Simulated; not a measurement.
Question: These are the eigenvalues of the occupied orbitals of an atom or ion with whole-number occupations (eV). Method: Dirac Kohn-Sham, PBE, spin-unpolarised, spherical densities, point nucleus; computed with a radial shooting solver on a logarithmic mesh with Libxc functionals.

| orbital | eigenvalue |
|---|---|
| 1s1/2 | -112798.7 |
| 2s1/2 | -20981.18 |
| 2p1/2 | -20218.94 |
| 2p3/2 | -16591.33 |
| 3s1/2 | -5278.771 |
| 3p1/2 | -4933.659 |
| 3p3/2 | -4100.239 |
| 3d3/2 | -3553.842 |
| 3d5/2 | -3383.883 |
| 4s1/2 | -1338.171 |
| 4p1/2 | -1183.441 |
| 4p3/2 | -967.4147 |
| 4d3/2 | -720.9979 |
| 4d5/2 | -681.1752 |
| 4f5/2 | -357.6839 |
| 4f7/2 | -347.4194 |
| 5s1/2 | -298.0162 |
| 5p1/2 | -238.6461 |
| 5p3/2 | -188.4047 |
| 5d3/2 | -101.7807 |
| 5d5/2 | -94.3726 |
| 6s1/2 | -50.1625 |
| 6p1/2 | -33.2863 |
| 6p3/2 | -25.2017 |
| 5f5/2 | -7.4012 |
| 6d3/2 | -7.3681 |
| 6d5/2 | -6.8527 |
| 5f7/2 | -6.7049 |

Which element is it, and in what charge state? The configuration may be excited. Open shells, if any, are shared by 2j + 1.

Answer: Z = 91, protactinium, charge +1: Pa+ in [Rn] 5f2 6d2. The list shows which subshells hold electrons but not how many an open one holds; the 1s level, -4145.3 hartree, gives Z - s = 91.1 by -(Z - s)^2/2, which with screening and relativity narrows Z to a few neighbours, and the depths of the outer levels then fix element, charge and occupations together.

The run behind this took 0.23 s (wall time) on one thread (processor not recorded).
